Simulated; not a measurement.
Reactions of C$_{2}$H$_{9}$BSi (`B[SiH](C)C`).

Isolated molecules relaxed with PBE0-D4/def2-TZVP; ΔE leaves out vibrations. CCSD(T)/CBS is the MP2 limit (def2-TZVPP, def2-QZVPP) plus CCSD(T) − MP2 in def2-TZVPP, frozen cores. This one scheme is used for every species, atoms too. Functionals use def2-TZVPP. No spin–orbit coupling; open shells (•) take unrestricted orbitals. Spin–orbit coupling would lower the free atoms: a little for B, C, Si. Bonds to Ga, Ge are less sure, by a few kJ/mol each and by 10 to 20 or more in all where they break to atoms, as the def2 sets lack core-valence functions. Scalar relativity is left out up to krypton. One conformer a species, not always the lowest.

| reaction | ωB97M-V (kJ/mol) |
| --- | --- |
| `B[SiH](C)C` + GeH₄ → `C[SiH](C)[GeH3]` + BH₃ | -38 |
| `B[SiH](C)C` + `CF` → `B[SiH](C)CF` + CH₄ | 7 |
| `B[SiH](C)C` + H₂ → `B[SiH2]C` + CH₄ | -29 |
| `B[SiH](C)C` + `OCN[SiH2]S` → `B[SiH](C)S` + `C[SiH2]NCO` | 4 |
| `B[SiH](C)C` + `[NH2][GaH2]` → `C[SiH](C)[NH][GaH2]` + BH₃ | -87 |
| `B[SiH](C)C` → BH₃ + `C[Si]C` | 202 |
| `B[SiH](C)C` + `O[SiH](O)[SiH3]` → `BO[SiH](O)[SiH3]` + `C[SiH2]C` | -171 |
| `B[SiH](C)C` + CH₃OH → `CO[SiH](C)C` + BH₃ | -127 |
| `B[SiH](C)C` → B• + 2 C• + 9 H• + Si• | 4600 |
| `B[SiH](C)C` + HCl → `B[SiH](C)Cl` + CH₄ | -112 |

Problem. Give the CCSD(T)/CBS values in the same order. (Estimate.)

Solution. The calculation gave: -40, 9, -28, 4, -87, 208, -166, -124, 4580, -111 kJ/mol.

Largest T1 diagnostic: 0.014, for `[NH2][GaH2]`.

Wall-clock times of runs on species here (2 to 15 atoms): PBE0-D4/def2-TZVPP single point (22 runs), 0.05 to 8.5 s each on 2 to 4 threads, plus one NVIDIA H100 GPU for 2 of the runs; PBE0-D4/def2-TZVP vibrational analysis (17 runs), 0.15 s to 5.8 min each on 2 to 4 threads, plus one NVIDIA H100 GPU for 2 of the runs. They ran on various AMD EPYC, Arm Neoverse and Intel Xeon processors (where recorded). Some hosts and some GPUs were shared, and the program was a development build.
